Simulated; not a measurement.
Results of a calculation; reference values are marked as such.
Question: These are the eigenvalues of the occupied orbitals of an atom or ion with whole-number occupations (eV). Code: a radial shooting solver on a logarithmic mesh with Libxc functionals. Model: Dirac Kohn-Sham, BLYP, spin-unpolarised, spherical densities, finite nucleus; Fermi nuclear charge, rms radius of each element as measured or else 0.836 A^(1/3) + 0.57 fm.

| orbital | eigenvalue |
|---|---|
| 1s1/2 | -95682.96 |
| 2s1/2 | -17334.17 |
| 2p1/2 | -16679.65 |
| 2p3/2 | -14079.26 |
| 3s1/2 | -4230.902 |
| 3p1/2 | -3932.227 |
| 3p3/2 | -3346.060 |
| 3d3/2 | -2856.188 |
| 3d5/2 | -2732.902 |
| 4s1/2 | -998.4395 |
| 4p1/2 | -866.9997 |
| 4p3/2 | -720.5863 |
| 4d3/2 | -506.6486 |
| 4d5/2 | -479.3454 |
| 4f5/2 | -200.5295 |
| 4f7/2 | -194.0343 |
| 5s1/2 | -188.8803 |
| 5p1/2 | -141.8351 |
| 5p3/2 | -111.9580 |
| 5d3/2 | -44.9837 |
| 5d5/2 | -41.0644 |
| 6s1/2 | -22.3066 |
| 6p1/2 | -11.6389 |
| 6p3/2 | -8.4019 |
| 7s1/2 | -1.9155 |

Which element is it, and in what charge state? The configuration may be excited. Open shells, if any, fill j = l - 1/2 first.

Answer: Z = 85, astatine, charge 0: At in [Hg] 6p4 7s1. The list shows which subshells hold electrons but not how many an open one holds; the 1s level, -3516.3 hartree, gives Z - s = 83.9 by -(Z - s)^2/2, which with screening and relativity narrows Z to a few neighbours, and the depths of the outer levels then fix element, charge and occupations together.

Timing: the calculation behind this took 0.19 s (wall time) on one thread (processor not recorded).
